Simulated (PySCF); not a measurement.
The numbers are results of ωB97X-D3(BJ)/def2-TZVP // PBE0-D3(BJ)/def2-TZVP (PySCF), not measurements. Gas-phase values, no solvent. One relaxed conformer stands for a flexible species; it need not be the lowest. Delta-SCF ions had no search for a lower state. Excitations are Tamm–Dancoff values on a coarser integration grid. The basis has no diffuse functions, so Rydberg states are missing or too high.

Reference species (SMILES): `B=C=BB` (neutral, multiplicity 1).

```
Property                                  Value
--------------------------------------  -------
T1 excitation (TDA)                     2.43 eV
vertical ionisation energy (Delta-SCF)  9.44 eV
```

Changed species: `CB1B=B1`.

### Question
Give the shifts of the T1 excitation (TDA) and vertical ionisation energy (Delta-SCF).

### Answer
the T1 excitation (TDA) falls by 1.69 eV, to 0.74 eV; the vertical ionisation energy (Delta-SCF) falls by 0.09 eV, to 9.35 eV.
